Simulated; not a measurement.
Reactions of CH$_{5}$AlOSe, SMILES `C[Se][AlH][OH]`.

Gas-phase electronic energies from the program, PBE0-D4/def2-TZVP geometries. CCSD(T)/CBS adds triple-zeta CCSD(T) − MP2 to the extrapolated MP2 energy (def2 sets, frozen cores). This one scheme is used for every species. Functionals use def2-TZVPP. def2 core potentials past Kr. For I, Se, Zr outer-core shells are correlated without core-valence functions, which leaves a few kJ/mol of doubt a bond. Scalar relativity is left out up to krypton. One conformer a species, not always the lowest. Close contacts that the SMILES don't draw, and that count in the energies: F···Al 2.04 Å in `[OH][AlH][S]BF`.

| reaction | MP2/CBS(def2) (eV) | r2SCAN-D4 (eV) | HF/CBS(def2) (eV) | CCSD/CBS(def2) (eV) | CCSD(T)/CBS(def2) (eV) |
| --- | --- | --- | --- | --- | --- |
| `C[Se][AlH][OH]` + `O[SiH2]SBF` → `[OH][AlH][S]BF` + `C[Se][SiH2]O` | -0.13 | -0.10 | 0.06 | -0.10 | -0.12 |
| `C[Se][AlH][OH]` + `[OH][Zr]([OH])([OH])[I]` → `C[Se][Zr]([OH])([OH])[OH]` + `[OH][AlH][I]` | 0.24 | 0.26 | 0.34 | 0.25 | 0.24 |
| `C[Se][AlH][OH]` + PH₃ → `C[Se]P` + `[OH][AlH2]` | 1.03 | 1.04 | 1.04 | 1.05 | 1.04 |
| `C[Se][AlH][OH]` + `OCF` → `[OH][AlH][O]CF` + `C[SeH]` | -0.23 | -0.27 | -0.39 | -0.27 | -0.25 |
| `C[Se][AlH][OH]` + `NCN` → `[NH2][AlH][OH]` + `C[Se]CN` | -0.12 | -0.09 | 0.04 | -0.05 | -0.07 |

Largest T1 diagnostic: 0.015, for `[OH][Zr]([OH])([OH])[I]`.

Wall-clock times of runs on species here: PBE0-D4/def2-TZVP vibrational analysis (12 runs), 8.5 s to 3.1 min each. They ran on 2 to 4 threads of various AMD EPYC, Arm Neoverse and Intel Xeon processors (where recorded), plus one NVIDIA H100 GPU for one of the runs. Some shared hosts and GPUs; development build.
